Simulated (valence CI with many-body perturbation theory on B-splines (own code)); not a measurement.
## Ts LXXXV: electric-dipole lines

Method: relativistic CI+MBPT: five valence electrons over a frozen Dirac-Fock core [Ar] 3d10, radial functions for each j: 11 s, 11 p, 10 d, 8 f, 5 g, 2 h, with the one-electron correlation potential Σ1, the two-electron term Σ2, the three-electron term Σ3, Breit, model QED; selected CI, second order for the rest, scaled by the run's own slope (own B-spline code, finite nucleus).

No measured spectrum was set against this ion. As an estimate, large intervals hold to a few tenths of a per cent, small ones and those within an open d or f shell to about a per cent. Among the levels kept, up to 2300 cm⁻¹ of a level comes from second order outside the variational space, and about a tenth of that is noise between levels of different J, which matters for small intervals. The start configuration was taken from a lighter ion of the sequence.

Lines 1 to 50 of 600 in falling wavelength, among levels below 22061 × 10³ cm⁻¹, chosen from the strongest by gf and those to the six lowest levels. Wavelengths and rates use the calculated energies. Electric multipoles are in the length gauge, E1 and E2 with the static RPA response of the core. Weak lines are less certain than strong ones. Lines between different terms over intervals too small for the method are left out, as are lines whose strength nearly cancels. Where a level lies close to another of its J and parity, the split of strength between their lines is uncertain. The highest levels of a list are the least certain.

Levels are named by their leading jj configuration (3d3/2^4 stands for four electrons in 3d with j = 3/2), which in mixed levels can hold well under half, so a name can repeat and another be missing. Letters in brackets count levels of one name in rising energy.

```
λ vac (nm)                               Upper                               Lower   A (s⁻¹)  S (a.u.) with core polarisation  S without
     11.24          (4s^2 4p1/2^2 5p1/2) J=1/2             (4s^2 4p1/2^2 5s) J=1/2  4.76e+10                         6.66e-02   6.76e-02
     6.660          (4s 4p1/2^2 4d3/2^2) J=5/2          (4s^2 4p1/2 4d3/2^2) J=3/2  2.82e+10                         2.47e-02   2.59e-02
     6.585      (4s 4p1/2^2 4d3/2 4f7/2) J=9/2  (4s^2 4p1/2 4d3/2 4f7/2) J=7/2 [b]  1.74e+10                         2.45e-02   2.57e-02
     6.518      (4s 4p1/2^2 4d3/2 4f5/2) J=9/2  (4s^2 4p1/2 4d3/2 4f5/2) J=7/2 [b]  3.21e+10                         4.39e-02   4.60e-02
     6.497  (4s 4p1/2^2 4d3/2 4f5/2) J=5/2 [b]  (4s^2 4p1/2 4d3/2 4f5/2) J=5/2 [b]  1.56e+10                         1.27e-02   1.33e-02
     6.331      (4s 4p1/2^2 4p3/2 4d3/2) J=7/2  (4s^2 4p1/2 4p3/2 4d3/2) J=5/2 [b]  2.98e+10                         2.98e-02   3.13e-02
     6.302  (4s 4p1/2^2 4d3/2 4f5/2) J=7/2 [b]  (4s^2 4p1/2 4d3/2 4f5/2) J=5/2 [b]  3.78e+10                         3.73e-02   3.92e-02
     6.220  (4s 4p1/2^2 4p3/2 4f5/2) J=7/2 [a]  (4s^2 4p1/2 4d3/2 4d5/2) J=5/2 [b]  1.49e+10                         1.41e-02   1.48e-02
     6.216      (4s 4p1/2^2 4d3/2 4d5/2) J=9/2  (4s^2 4p1/2 4p3/2 4f5/2) J=7/2 [b]  3.23e+10                         3.83e-02   4.02e-02
     6.063  (4s 4p1/2^2 4d3/2 4f5/2) J=3/2 [b]  (4s^2 4p1/2 4d3/2 4f5/2) J=3/2 [b]  3.54e+10                         1.56e-02   1.64e-02
     6.046      (4s 4p1/2^2 4p3/2 4f5/2) J=9/2  (4s^2 4p1/2 4d3/2 4d5/2) J=7/2 [b]  4.25e+10                         4.63e-02   4.86e-02
     6.035      (4s 4p1/2^2 4d3/2 4f5/2) J=1/2  (4s^2 4p1/2 4d3/2 4f5/2) J=3/2 [b]  6.15e+10                         1.33e-02   1.40e-02
     5.944          (4s 4p1/2^2 4d3/2^2) J=1/2          (4s^2 4p1/2 4d3/2^2) J=1/2  8.30e+10                         1.72e-02   1.80e-02
     5.941  (4s 4p1/2^2 4p3/2 4d3/2) J=3/2 [b]  (4s^2 4p1/2 4p3/2 4d3/2) J=3/2 [b]  2.63e+10                         1.09e-02   1.14e-02
     5.904      (4s 4p1/2^2 4p3/2 4d5/2) J=9/2      (4s^2 4p1/2 4p3/2 4d5/2) J=9/2  3.18e+10                         3.23e-02   3.39e-02
     5.900  (4s 4p1/2^2 4p3/2 4d5/2) J=7/2 [a]  (4s^2 4p1/2 4p3/2 4d5/2) J=7/2 [b]  1.85e+10                         1.50e-02   1.58e-02
     5.888  (4s 4p1/2^2 4d3/2 4d5/2) J=7/2 [b]  (4s^2 4p1/2 4p3/2 4f5/2) J=7/2 [b]  2.03e+10                         1.64e-02   1.72e-02
     5.842     (4s 4p1/2^2 4p3/2 4f7/2) J=11/2     (4s^2 4p1/2 4p3/2 4f7/2) J=11/2  3.55e+10                         4.19e-02   4.40e-02
     5.808  (4s 4p1/2^2 4d3/2 4f5/2) J=5/2 [a]  (4s^2 4p1/2 4d3/2 4f5/2) J=3/2 [a]  3.87e+10                         2.25e-02   2.35e-02
     5.788          (4s 4p1/2^2 4d5/2^2) J=9/2          (4s^2 4p1/2 4d5/2^2) J=9/2  3.10e+10                         2.97e-02   3.12e-02
     5.788  (4s 4p1/2^2 4p3/2 4d5/2) J=7/2 [a]  (4s^2 4p1/2 4p3/2 4d5/2) J=5/2 [b]  2.57e+10                         1.96e-02   2.06e-02
     5.755          (4s 4p1/2^2 4p3/2^2) J=5/2          (4s^2 4p1/2 4p3/2^2) J=5/2  3.64e+10                         2.06e-02   2.16e-02
     5.748      (4s 4p1/2^2 4d3/2 4f5/2) J=9/2  (4s^2 4p1/2 4d3/2 4f5/2) J=7/2 [a]  1.30e+10                         1.21e-02   1.27e-02
     5.743  (4s 4p1/2^2 4p3/2 4f7/2) J=9/2 [a]  (4s^2 4p1/2 4p3/2 4f7/2) J=9/2 [b]  2.94e+10                         2.75e-02   2.88e-02
     5.701  (4s 4p1/2^2 4p3/2 4f7/2) J=9/2 [a]  (4s^2 4p1/2 4p3/2 4f7/2) J=7/2 [b]  2.72e+10                         2.49e-02   2.61e-02
     5.689          (4s 4p1/2^2 4d5/2^2) J=9/2          (4s^2 4p1/2 4d5/2^2) J=7/2  4.85e+10                         4.40e-02   4.62e-02
     5.648          (4s 4p1/2^2 4d3/2^2) J=3/2          (4s^2 4p1/2 4d3/2^2) J=5/2  7.42e+10                         2.64e-02   2.77e-02
     5.647      (4s 4p1/2^2 4d3/2 4f7/2) J=7/2  (4s^2 4p1/2 4d3/2 4f7/2) J=5/2 [a]  2.69e+10                         1.91e-02   2.00e-02
     5.641     (4s 4p1/2^2 4p3/2 4f7/2) J=11/2  (4s^2 4p1/2 4p3/2 4f7/2) J=9/2 [a]  6.83e+10                         7.26e-02   7.60e-02
     5.641  (4s 4p1/2^2 4p3/2 4d3/2) J=5/2 [b]  (4s^2 4p1/2 4p3/2 4d3/2) J=5/2 [b]  2.68e+10                         1.43e-02   1.50e-02
     5.640  (4s 4p1/2^2 4d3/2 4f5/2) J=3/2 [b]      (4s^2 4p1/2 4d3/2 4f5/2) J=1/2  5.29e+10                         1.87e-02   1.96e-02
     5.636  (4s 4p1/2^2 4d3/2 4d5/2) J=7/2 [a]  (4s^2 4p1/2 4d3/2 4d5/2) J=5/2 [a]  2.34e+10                         1.66e-02   1.74e-02
     5.631          (4s 4p1/2^2 4d5/2^2) J=5/2          (4s^2 4p1/2 4d5/2^2) J=5/2  4.64e+10                         2.45e-02   2.58e-02
     5.630  (4s 4p1/2^2 4d3/2 4d5/2) J=7/2 [a]      (4s^2 4p1/2 4d3/2 4d5/2) J=9/2  1.65e+10                         1.16e-02   1.22e-02
     5.629  (4s 4p1/2^2 4d3/2 4f5/2) J=3/2 [a]  (4s^2 4p1/2 4d3/2 4f5/2) J=5/2 [a]  7.88e+10                         2.77e-02   2.91e-02
     5.626      (4s 4p1/2^2 4p3/2 4d5/2) J=9/2  (4s^2 4p1/2 4p3/2 4d5/2) J=7/2 [a]  5.59e+10                         4.91e-02   5.15e-02
     5.601      (4s 4p1/2^2 4d3/2 4f7/2) J=5/2      (4s^2 4p1/2 4d3/2 4f7/2) J=3/2  4.35e+10                         2.26e-02   2.37e-02
     5.599  (4s 4p1/2^2 4p3/2 4d5/2) J=7/2 [b]  (4s^2 4p1/2 4p3/2 4d5/2) J=7/2 [b]  1.73e+10                         1.20e-02   1.26e-02
     5.599  (4s 4p1/2^2 4p3/2 4f7/2) J=7/2 [a]  (4s^2 4p1/2 4p3/2 4f7/2) J=5/2 [a]  5.27e+10                         3.66e-02   3.83e-02
     5.598  (4s 4p1/2^2 4p3/2 4d5/2) J=5/2 [a]  (4s^2 4p1/2 4p3/2 4d5/2) J=5/2 [a]  4.44e+10                         2.31e-02   2.42e-02
     5.596      (4s 4p1/2^2 4p3/2 4f5/2) J=9/2      (4s^2 4p1/2 4p3/2 4f5/2) J=9/2  4.32e+10                         3.73e-02   3.92e-02
     5.575          (4s 4p1/2^2 4d5/2^2) J=5/2          (4s^2 4p1/2 4d5/2^2) J=3/2  5.44e+10                         2.79e-02   2.93e-02
     5.575  (4s 4p1/2^2 4p3/2 4d3/2) J=3/2 [a]  (4s^2 4p1/2 4p3/2 4d3/2) J=3/2 [a]  3.43e+10                         1.17e-02   1.23e-02
     5.566  (4s 4p1/2^2 4p3/2 4f7/2) J=7/2 [a]  (4s^2 4p1/2 4p3/2 4f7/2) J=7/2 [a]  3.00e+10                         2.04e-02   2.15e-02
     5.563  (4s 4p1/2^2 4p3/2 4f5/2) J=5/2 [b]  (4s^2 4p1/2 4d3/2 4d5/2) J=5/2 [b]  2.23e+10                         1.14e-02   1.19e-02
     5.561  (4s 4p1/2^2 4p3/2 4f7/2) J=9/2 [a]  (4s^2 4p1/2 4p3/2 4f7/2) J=7/2 [a]  3.69e+10                         3.13e-02   3.29e-02
     5.559            (4s 4p1/2 4p3/2^3) J=5/2                (4s^2 4p3/2^3) J=3/2  5.76e+10                         2.93e-02   3.08e-02
     5.555  (4s 4p1/2^2 4d3/2 4d5/2) J=5/2 [a]  (4s^2 4p1/2 4d3/2 4d5/2) J=5/2 [a]  3.70e+10                         1.88e-02   1.97e-02
     5.553  (4s 4p1/2^2 4d3/2 4d5/2) J=3/2 [a]  (4s^2 4p1/2 4d3/2 4d5/2) J=3/2 [a]  3.55e+10                         1.20e-02   1.26e-02
     5.548  (4s 4p1/2^2 4p3/2 4f5/2) J=5/2 [a]  (4s^2 4p1/2 4p3/2 4f5/2) J=5/2 [a]  2.91e+10                         1.47e-02   1.54e-02
```

Timing: the run behind this took 4.7 min of wall time on one thread of Arm Neoverse V1. The host was shared with other jobs.
